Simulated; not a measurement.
Am3+, configuration [Hg] 5f7 6p5 (not the ground configuration). Method: Dirac Kohn-Sham, HCTH/407, spin-unpolarised, spherical densities, point nucleus; open shells fill j = l - 1/2 first; computed with a radial shooting solver on a logarithmic mesh with Libxc functionals.

Unscreened Slater integrals over Kohn-Sham orbitals (cm^-1). Large and small components are both included. Empty in this configuration: 6d3/2.

| integral | value |
|---|---|
| F0(5f7/2,5f7/2) | 155880 |
| F2(5f7/2,5f7/2) | 76610 |
| F4(5f7/2,5f7/2) | 49635 |
| F6(5f7/2,5f7/2) | 36289 |
| F0(5f7/2,5f5/2) | 157960 |
| F2(5f7/2,5f5/2) | 77685 |
| F4(5f7/2,5f5/2) | 50361 |
| G2(5f7/2,5f5/2) | 77588 |
| G4(5f7/2,5f5/2) | 50311 |
| G6(5f7/2,5f5/2) | 36798 |
| F0(5f7/2,6p3/2) | 125980 |
| F2(5f7/2,6p3/2) | 56264 |
| G2(5f7/2,6p3/2) | 37987 |
| G4(5f7/2,6p3/2) | 27904 |
| F0(5f7/2,6p1/2) | 138560 |
| G4(5f7/2,6p1/2) | 36259 |
| F0(5f7/2,6d3/2) | 98636 |
| F2(5f7/2,6d3/2) | 35244 |
| G3(5f7/2,6d3/2) | 16678 |
| G5(5f7/2,6d3/2) | 12492 |
| F0(5f5/2,5f5/2) | 160120 |
| F2(5f5/2,5f5/2) | 78861 |
| F4(5f5/2,5f5/2) | 51168 |
| F0(5f5/2,6p3/2) | 126950 |
| F2(5f5/2,6p3/2) | 55869 |
| G2(5f5/2,6p3/2) | 36640 |
| G4(5f5/2,6p3/2) | 27078 |
| F0(5f5/2,6p1/2) | 139880 |
| G2(5f5/2,6p1/2) | 49414 |
| F0(5f5/2,6d3/2) | 99089 |
| F2(5f5/2,6d3/2) | 34572 |
| G1(5f5/2,6d3/2) | 21140 |
| G3(5f5/2,6d3/2) | 15785 |
| F0(6p3/2,6p3/2) | 112510 |
| F2(6p3/2,6p3/2) | 61777 |
| F0(6p3/2,6p1/2) | 119690 |
| G2(6p3/2,6p1/2) | 61428 |
| F0(6p3/2,6d3/2) | 92802 |
| F2(6p3/2,6d3/2) | 46300 |
| G1(6p3/2,6d3/2) | 53540 |
| G3(6p3/2,6d3/2) | 33560 |
| F0(6p1/2,6p1/2) | 129200 |
| F0(6p1/2,6d3/2) | 96118 |
| G1(6p1/2,6d3/2) | 42177 |
| F0(6d3/2,6d3/2) | 81663 |
| F2(6d3/2,6d3/2) | 43937 |

Run time: the calculation behind this took 0.33 s of wall time on one thread (processor not recorded).
